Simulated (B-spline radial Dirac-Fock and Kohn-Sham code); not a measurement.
Calculated with a radial atomic solver, using Dirac-Fock energy differences between relaxed states, corrected for Breit and QED terms. No correlation.

**Question.** An atom or ion in its tabulated ground configuration has these computed binding energies (the last is its least bound level). Which is it?

```csv
level,binding energy (eV)
1s,118849.6
2p1/2,21786.4
4f5/2,599.7
4f7/2,588.3
5p3/2,392.9
5d5/2,276.4
6p,169.2
```

**Answer.** Np¹¹⁺: Z = 93 with 82 electrons, [Xe] 4f14 5d10 6s2 6p2. The hydrogen-like estimate √(E/Ry) = 93.5 for the K level lies 0.5 above Z (screening lowers it, relativity raises it); the outermost level, at 169.2 eV, points to the charge.

**Question.** An atom or ion in its tabulated ground configuration has these computed binding energies (the last is its least bound level). Which is it?

```
level  binding energy (eV)
   1s              85509.0
   2s              18997.4
2p1/2              18413.3
2p3/2              16565.5
   3s               7441.2
3p1/2               7202.6
3p3/2               6723.6
```

**Answer.** Au⁶¹⁺: Z = 79 with 18 electrons, [Ne] 3s2 3p6. The hydrogen-like estimate √(E/Ry) = 79.3 for the K level lies 0.3 above Z (screening lowers it, relativity raises it); the outermost level, at 6723.6 eV, points to the charge.

**Question.** An atom or ion in its tabulated ground configuration has these computed binding energies (the last is its least bound level). Which is it?

| level | binding energy (eV) |
| --- | --- |
| 2p1/2 | 29675.9 |
| 2p3/2 | 23899.3 |
| 3p1/2 | 9752.6 |
| 3p3/2 | 8350.4 |
| 4s | 4593.1 |
| 4p3/2 | 3943.7 |
| 4d | 3599.6 |

**Answer.** Fm⁵⁶⁺: Z = 100 with 44 electrons, [Kr] 4d8.
